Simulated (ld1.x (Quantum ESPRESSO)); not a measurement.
# Building the ultrasoft potential for caesium (PBEsol, fully relativistic).

Input for ld1.x (Quantum ESPRESSO) 7.5:

```
&input
   title='Cs', zed=55., rel=2, dft='PBESOL', iswitch=3,
   config='[Xe] 4f-2 5d0 6s0.5 6p0', rel_dist='average',
   nld=7, rlderiv=5.65, eminld=-4.0, emaxld=5.0, deld=0.02
 /
 &inputp
   pseudotype=3, tm=.true., lloc=-1, rcloc=3.75,
   nlcc=.true., rcore=2.10,
   file_pseudopw='Cs.UPF', file_wfcaegen='ae.wfc', file_wfcncgen='nc.wfc', file_beta='beta', file_chi='chi', file_wfcusgen='us.wfc'
 /
8
5S  1  0   2.00   0.00  2.40  2.80  0.0
6S  2  0   0.50   0.00  2.40  2.80  0.0
5P  2  1   6.00   0.00  3.10  3.55  0.0
6P  3  1   0.00   0.00  3.10  3.55  0.0
5D  3  2   0.00   0.00  3.90  4.75  0.0
5D  3  2   0.00   3.95  3.90  4.75  0.0
4F  4  3  -2.00  -0.15  3.75  5.20  0.0
4F  4  3  -2.00   1.50  3.75  5.20  0.0
 &test
   configts(1)='5s2 5p6 5d0 6s0.5 6p0'
 /
```

Command:

```bash
ld1.x < Cs.in > Cs.out
```

The program printed (shortened: banner, matrices, multipoles, cross overlaps and the repeated all-electron block are left out):

```
Program LD1 v.7.5
     --------------------------- All-electron run ----------------------------

     Cs
     dirac relativistic calculation

     atomic number is 55.00
     dft =PBESOL   lsd =0 sic =0 latt =0  beta=0.20 tr2=1.0E-14
     Exchange-correlation= PBESOL
                           (   1   4  10   8   0   0   0)
     mesh =1251 r(mesh) = 101.25750 a.u. xmin = -7.00 dx = 0.01250
     1 Ry =  13.60569312 eV, c = 137.03599908

     n l j   nl                  e(Ry)          e(Ha)          e(eV)
     Spin orbit split results
     1 0 0.5 1S 1( 2.00)     -2628.1046     -1314.0523    -35757.1848
     2 0 0.5 2S 1( 2.00)      -412.2642      -206.1321     -5609.1395
     2 1 0.5 2P 1( 2.00)      -387.8949      -193.9474     -5277.5784
     2 1 1.5 2P 1( 4.00)      -362.0221      -181.0110     -4925.5612
     3 0 0.5 3S 1( 2.00)       -85.8351       -42.9176     -1167.8463
     3 1 0.5 3P 1( 2.00)       -75.6551       -37.8275     -1029.3400
     3 1 1.5 3P 1( 4.00)       -70.6978       -35.3489      -961.8924
     4 0 0.5 4S 1( 2.00)       -16.3316        -8.1658      -222.2021
     4 1 0.5 4P 1( 2.00)       -12.6789        -6.3395      -172.5053
     4 1 1.5 4P 1( 4.00)       -11.6646        -5.8323      -158.7048
     3 2 1.5 3D 1( 4.00)       -52.7982       -26.3991      -718.3566
     3 2 2.5 3D 1( 6.00)       -51.7454       -25.8727      -704.0318
     5 0 0.5 5S 1( 2.00)        -2.1445        -1.0722       -29.1773
     5 1 0.5 5P 1( 2.00)        -1.2561        -0.6281       -17.0907
     5 1 1.5 5P 1( 4.00)        -1.1347        -0.5674       -15.4387
     4 2 1.5 4D 1( 4.00)        -5.7258        -2.8629       -77.9029
     4 2 2.5 4D 1( 6.00)        -5.5576        -2.7788       -75.6146
     5 2 1.5 5D 1( 0.00)        -0.1640        -0.0820        -2.2314
     5 2 2.5 5D 1( 0.00)        -0.1591        -0.0796        -2.1651
     6 0 0.5 6S 1( 0.50)        -0.2766        -0.1383        -3.7640
     6 1 0.5 6P 1( 0.00)        -0.1576        -0.0788        -2.1449
     6 1 1.5 6P 1( 0.00)        -0.1498        -0.0749        -2.0384
     Averaged results
     1 0     1S 1( 2.00)     -2628.1046     -1314.0523    -35757.1848
     2 0     2S 1( 2.00)      -412.2642      -206.1321     -5609.1395
     2 1     2P 1( 6.00)      -370.6463      -185.3232     -5042.9002
     3 0     3S 1( 2.00)       -85.8351       -42.9176     -1167.8463
     3 1     3P 1( 6.00)       -72.3502       -36.1751      -984.3750
     4 0     4S 1( 2.00)       -16.3316        -8.1658      -222.2021
     4 1     4P 1( 6.00)       -12.0027        -6.0013      -163.3050
     3 2     3D 1(10.00)       -52.1665       -26.0833      -709.7617
     5 0     5S 1( 2.00)        -2.1445        -1.0722       -29.1773
     5 1     5P 1( 6.00)        -1.1752        -0.5876       -15.9894
     4 2     4D 1(10.00)        -5.6248        -2.8124       -76.5299
     5 2     5D 1( 0.00)        -0.1611        -0.0805        -2.1916
     6 0     6S 1( 0.50)        -0.2766        -0.1383        -3.7640
     6 1     6P 1( 0.00)        -0.1524        -0.0762        -2.0739

     final scf error:  5.0E-15 reached in  20 iterations

     Etot =  -15574.192030 Ry,   -7787.096015 Ha, -211897.677403 eV

     Ekin =   16584.959673 Ry,    8292.479837 Ha,  225649.871775 eV
     Encl =  -37869.408681 Ry,  -18934.704340 Ha, -515239.553262 eV
     Eh   =    6089.180278 Ry,    3044.590139 Ha,   82847.518234 eV
     Exc  =    -378.923301 Ry,    -189.461650 Ha,   -5155.514150 eV

     normalization and overlap integrals

     s(1S/1S) =  1.000000  <r> =   0.0261  <r2> =    0.0009  r(max) =   0.0169
     s(2S/2S) =  1.000000  <r> =   0.1117  <r2> =    0.0148  r(max) =   0.0947
     s(2P/2P) =  1.000000  <r> =   0.0940  <r2> =    0.0109  r(max) =   0.0728
     s(2P/2P) =  1.000000  <r> =   0.0999  <r2> =    0.0122  r(max) =   0.0775
     s(3S/3S) =  1.000000  <r> =   0.2989  <r2> =    0.1022  r(max) =   0.2739
     s(3P/3P) =  1.000000  <r> =   0.2888  <r2> =    0.0970  r(max) =   0.2606
     s(3P/3P) =  1.000000  <r> =   0.3006  <r2> =    0.1048  r(max) =   0.2705
     s(4S/4S) =  1.000000  <r> =   0.6949  <r2> =    0.5453  r(max) =   0.6409
     s(4P/4P) =  1.000000  <r> =   0.7208  <r2> =    0.5916  r(max) =   0.6572
     s(4P/4P) =  1.000000  <r> =   0.7484  <r2> =    0.6377  r(max) =   0.6823
     s(3D/3D) =  1.000000  <r> =   0.2714  <r2> =    0.0872  r(max) =   0.2187
     s(3D/3D) =  1.000000  <r> =   0.2752  <r2> =    0.0894  r(max) =   0.2215
     s(5S/5S) =  1.000000  <r> =   1.7396  <r2> =    3.4127  r(max) =   1.5375
     s(5P/5P) =  1.000000  <r> =   2.0147  <r2> =    4.6285  r(max) =   1.7206
     s(5P/5P) =  1.000000  <r> =   2.1106  <r2> =    5.0834  r(max) =   1.8088
     s(4D/4D) =  1.000000  <r> =   0.8311  <r2> =    0.8048  r(max) =   0.7172
     s(4D/4D) =  1.000000  <r> =   0.8416  <r2> =    0.8251  r(max) =   0.7263
     s(5D/5D) =  1.000000  <r> =   4.4111  <r2> =   24.1506  r(max) =   2.9452
     s(5D/5D) =  1.000000  <r> =   4.5198  <r2> =   25.3371  r(max) =   3.0197
     s(6S/6S) =  1.000000  <r> =   5.2157  <r2> =   30.8363  r(max) =   4.4489
     s(6P/6P) =  1.000000  <r> =   6.8815  <r2> =   53.6725  r(max) =   5.8572
     s(6P/6P) =  1.000000  <r> =   7.1408  <r2> =   57.6918  r(max) =   6.1575

     ------------------------ End of All-electron run ------------------------

     --------------------- Generating US pseudopotential ---------------------

      Generating local potential from pseudized AE potential:
      Matching radius rcloc =   3.7500

      Local pseudo, rcloc= 3.735 Estimated cut-off energy=     1.72 Ry

      Computing core charge for nlcc:

       r > 2.10 : true rho core
       r < 2.10 : rho core = a sin(br)/r    a=   0.23  b=   1.36

      Integrated core pseudo-charge :   0.40

     Fully relativistic calculation: |psi|^2

     Wfc 5S LC norm =  0.99984593 SC norm =  0.00015407 missing  0.00000000

     Wfc 6S LC norm =  0.99998283 SC norm =  0.00001660 missing  0.00000057

     Wfc 5P LC norm =  0.99988535 SC norm =  0.00011465 missing  0.00000000

     Wfc 5P LC norm =  0.99989527 SC norm =  0.00010473 missing  0.00000000

     Wfc 6P LC norm =  0.99999065 SC norm =  0.00000928 missing  0.00000007

     Wfc 6P LC norm =  0.99999126 SC norm =  0.00000759 missing  0.00000115

     Wfc 5D LC norm =  0.99997457 SC norm =  0.00002542 missing  0.00000001

     Wfc 5D LC norm =  0.99997586 SC norm =  0.00002324 missing  0.00000090

      Wfc   5S  rcut= 2.381  Using Troullier-Martins method
      Wfc-us  5S rcutus= 2.767  Estimated cut-off energy=     7.16 Ry

      Wfc   6S  rcut= 2.381  Using Troullier-Martins method
      Wfc-us  6S rcutus= 2.767  Estimated cut-off energy=    14.42 Ry

      Wfc   5P  rcut= 3.135  Using Troullier-Martins method
      Wfc-us  5P rcutus= 3.553  Estimated cut-off energy=     6.88 Ry

      Wfc   5P  rcut= 3.135  Using Troullier-Martins method
      Wfc-us  5P rcutus= 3.553  Estimated cut-off energy=     6.82 Ry

      Wfc   6P  rcut= 3.135  Using Troullier-Martins method
      Wfc-us  6P rcutus= 3.553  Estimated cut-off energy=    12.91 Ry

      Wfc   6P  rcut= 3.135  Using Troullier-Martins method
      Wfc-us  6P rcutus= 3.553  Estimated cut-off energy=    12.75 Ry

      Wfc   5D  rcut= 3.926  Using Troullier-Martins method
      Wfc-us  5D rcutus= 4.795  Estimated cut-off energy=     4.97 Ry

      Wfc   5D  rcut= 3.926  Using Troullier-Martins method
      Wfc-us  5D rcutus= 4.795  Estimated cut-off energy=     4.96 Ry

      Wfc   5D  rcut= 3.926  Using Troullier-Martins method
      Wfc-us  5D rcutus= 4.795  Estimated cut-off energy=     5.94 Ry

      Wfc   5D  rcut= 3.926  Using Troullier-Martins method
      Wfc-us  5D rcutus= 4.795  Estimated cut-off energy=     5.90 Ry

      Wfc   4F  rcut= 3.735  Using Troullier-Martins method
      Wfc-us  4F rcutus= 5.169  Estimated cut-off energy=     5.21 Ry

      Wfc   4F  rcut= 3.735  Using Troullier-Martins method
      Wfc-us  4F rcutus= 5.169  Estimated cut-off energy=     5.21 Ry

      Wfc   4F  rcut= 3.735  Using Troullier-Martins method
      Wfc-us  4F rcutus= 5.169  Estimated cut-off energy=     9.45 Ry

      Wfc   4F  rcut= 3.735  Using Troullier-Martins method
      Wfc-us  4F rcutus= 5.169  Estimated cut-off energy=     9.42 Ry

     ------------------- End of pseudopotential generation -------------------

     Computing logarithmic derivative in   5.67708
     Message from routine run_pseudo:
     Warning: convergence not achieved

       Warning: n=3, l=1 expected 1 nodes, found 2
       Setting wfc to zero for this iteration
       (This warning will only be printed once per wavefunction)

       Zero norm: self consistency problem; state:  8 (l=  1, j=1.5)
     Computing logarithmic derivative in   5.67708
     Computing the partial wave expansion
     R is outside the sphere for l=    0 j= 0.50
     R is outside the sphere for l=    0 j= 0.50
     R is outside the sphere for l=    1 j= 0.50
     R is outside the sphere for l=    1 j= 0.50
     R is outside the sphere for l=    1 j= 1.50
     R is outside the sphere for l=    1 j= 1.50
     R is outside the sphere for l=    2 j= 1.50
     R is outside the sphere for l=    2 j= 1.50
     R is outside the sphere for l=    2 j= 2.50
     R is outside the sphere for l=    2 j= 2.50
     R is outside the sphere for l=    3 j= 2.50
     R is outside the sphere for l=    3 j= 2.50
     R is outside the sphere for l=    3 j= 3.50
     R is outside the sphere for l=    3 j= 3.50

     ---------------------- Testing the pseudopotential ----------------------

     Cs
     dirac relativistic calculation

     atomic number is 55.00   valence charge is  9.00
     dft =PBESOL   lsd =0 sic =0 latt =0  beta=0.20 tr2=1.0E-14
     mesh =1251 r(mesh) = 101.25750 xmin = -7.00 dx = 0.01250

     n l  j  nl             e AE (Ry)       e PS (Ry)    De AE-PS (Ry)
     1 0 0.5 5S   1( 2.00)       -2.14449       -2.16150        0.01701  !
     2 1 0.5 5P   1( 2.00)       -1.25614       -1.27365        0.01751  !
     2 1 1.5 5P   1( 4.00)       -1.13472       -1.15230        0.01758  !
     3 2 1.5 5D   1( 0.00)       -0.16400       -0.17792        0.01391  !
     3 2 2.5 5D   1( 0.00)       -0.15913       -0.17301        0.01388  !
     2 0 0.5 6S   1( 0.50)       -0.27665       -0.23695       -0.03970  !
     3 1 0.5 6P   1( 0.00)       -0.15765       -0.14895       -0.00870  !
     3 1 1.5 6P   1( 0.00)       -0.14982       -0.14982        0.00000

     eps = 2.1E-12  iter =201

     Etot =  -15574.192030 Ry,   -7787.096015 Ha, -211897.677403 eV
     Etotps =   -40.913833 Ry,     -20.456916 Ha,    -556.661055 eV

     Ekin =       8.411835 Ry,       4.205918 Ha,     114.448847 eV
     Encl =     -69.585685 Ry,     -34.792843 Ha,    -946.761480 eV
     Ehrt =      30.796587 Ry,      15.398294 Ha,     419.008917 eV
     Ecxc =      -6.438464 Ry,      -3.219232 Ha,     -87.599768 eV
     (Ecc =      -0.165845 Ry,      -0.082922 Ha,      -2.256432 eV)
     Epseu=      -4.098106 Ry,      -2.049053 Ha,     -55.757572 eV

     ---------------------- End of pseudopotential test ----------------------
```

A Bessel basis up to 400 Ry misses an occupied level by 0.40 Ry, so cutoffs and ghosts were not judged. Its overlap operator is not positive definite in a basis up to 400 Ry (lowest eigenvalue f5/2 -1.22, f7/2 -0.54), so the file is unfit for use: the generalised eigenproblem breaks down once the basis is large enough, and its test numbers describe a broken file. The potential misses its own reference levels by up to 0.5 eV.

Generation and configuration tests took about 6.2 s on one core of a shared server CPU.
